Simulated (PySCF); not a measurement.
Job file and geometry (Å, from GFN2-xTB) of an NMR shielding run on `C[NH][Ge@@H]([NH2])[CH](C)C`, C4H14GeN2, PySCF, GIAO PBE0/pcSseg-1 NMR shielding, non-relativistic, gas phase; density fitting, a coarse starting grid and PySCF grid level 2 are the driver's defaults:

```
$ OMP_NUM_THREADS=1 python probes_run.py task.json out

{"job": {"kind": "nmr", "xc": "PBE0", "basis": "pcSseg-1"}, "charge": 0, "multiplicity": 1}
C     -2.668907    -0.907198     0.023499
N     -1.978195     0.362256     0.161430
Ge    -0.318610     0.688435    -0.582966
N      0.210253     2.359588    -0.091931
C      0.972611    -0.662175     0.138344
C      2.342941    -0.475545    -0.498438
C      1.054704    -0.567456     1.655815
H     -3.163008    -1.030325    -0.946544
H     -1.945851    -1.711348     0.141085
H     -3.422343    -1.003060     0.808792
H     -2.634661     1.126174     0.062434
H     -0.307912     0.738920    -2.114084
H      0.226050     2.525781     0.904591
H     -0.268124     3.134568    -0.527867
H      0.606977    -1.660136    -0.123072
H      3.048842    -1.212874    -0.116894
H      2.726036     0.518659    -0.278177
H      2.280199    -0.583303    -1.580048
H      1.463592     0.397511     1.950140
H      0.066222    -0.673809     2.099785
H      1.700262    -1.347718     2.058743
```

Q: Write the output of this run.

A: 
```
coarse grid: 72984 points
cycle   1  E = -2346.4113083865  dE = -2.301e-01  |g| = 1.035e+00  |ddm| = 3.980e+00
cycle   2  E = -2346.3248525608  dE =  8.646e-02  |g| = 1.194e+00  |ddm| = 1.374e+00
cycle   3  E = -2346.5350696771  dE = -2.102e-01  |g| = 1.239e-01  |ddm| = 8.946e-01
cycle   4  E = -2346.5379633252  dE = -2.894e-03  |g| = 4.736e-02  |ddm| = 1.254e-01
cycle   5  E = -2346.5383580651  dE = -3.947e-04  |g| = 9.271e-03  |ddm| = 4.030e-02
cycle   6  E = -2346.5383763757  dE = -1.831e-05  |g| = 2.849e-03  |ddm| = 1.132e-02
cycle   7  E = -2346.5383780474  dE = -1.672e-06  |g| = 8.258e-04  |ddm| = 2.786e-03
final grid: 155064 points
cycle   8  E = -2346.5383237653  dE =  2.214e-08  |g| = 1.117e-03  |ddm| = 2.724e-03
cycle   9  E = -2346.5383234127  dE =  3.526e-07  |g| = 1.715e-03  |ddm| = 2.366e-03
cycle  10  E = -2346.5383240375  dE = -6.248e-07  |g| = 1.166e-04  |ddm| = 1.409e-03
cycle  11  E = -2346.5383240408  dE = -3.239e-09  |g| = 2.034e-05  |ddm| = 1.291e-04
cycle  12  E = -2346.5383240408  dE = -5.275e-11  |g| = 2.699e-06  |ddm| = 1.442e-05
converged SCF energy = -2346.5383240408

GIAO shielding tensors (ppm)
atom      isotropic    diamagn.    paramagn.     s11        s22        s33       span
  0 C      153.764     243.560     -89.796    129.559    144.837    186.895     57.336
  1 N      235.740     325.413     -89.673    191.199    248.174    267.848     76.649
  2 Ge    1310.871    2758.114   -1447.243   1231.265   1308.300   1393.049    161.784
  3 N      260.488     319.617     -59.129    239.743    261.553    280.169     40.426
  4 C      167.260     249.758     -82.498    158.569    169.499    173.712     15.143
  5 C      167.219     246.794     -79.576    153.246    160.947    187.463     34.216
  6 C      168.420     248.524     -80.104    155.980    162.112    187.168     31.189
  7 H       28.856      28.656       0.201     23.393     26.271     36.906     13.513
  8 H       29.235      31.374      -2.139     23.807     29.091     34.806     11.000
  9 H       28.727      28.159       0.569     23.509     26.073     36.601     13.092
 10 H       32.232      33.943      -1.711     22.083     31.592     43.021     20.938
 11 H       26.498      30.799      -4.301     20.071     21.386     38.038     17.967
 12 H       31.828      33.490      -1.662     23.573     28.424     43.487     19.913
 13 H       31.619      31.526       0.093     23.620     26.473     44.764     21.144
 14 H       30.228      33.947      -3.719     26.249     28.766     35.668      9.419
 15 H       30.544      29.275       1.269     25.947     27.656     38.029     12.082
 16 H       30.407      30.301       0.106     25.469     30.077     35.676     10.207
 17 H       30.416      30.119       0.298     24.987     28.488     37.774     12.787
 18 H       30.876      32.023      -1.146     26.277     30.258     36.094      9.817
 19 H       30.054      31.956      -1.901     24.096     29.857     36.210     12.114
 20 H       30.554      30.261       0.293     26.007     27.502     38.153     12.146
```

Relativistic effects, spin–orbit coupling among them, are left out; they matter for Ge and for the light atoms bonded to it.

Size and cost of the density-fitted run: 213 basis functions, 81 s wall time on 1 thread of an Arm Neoverse N1, shared host; peak memory 0.89 GiB.
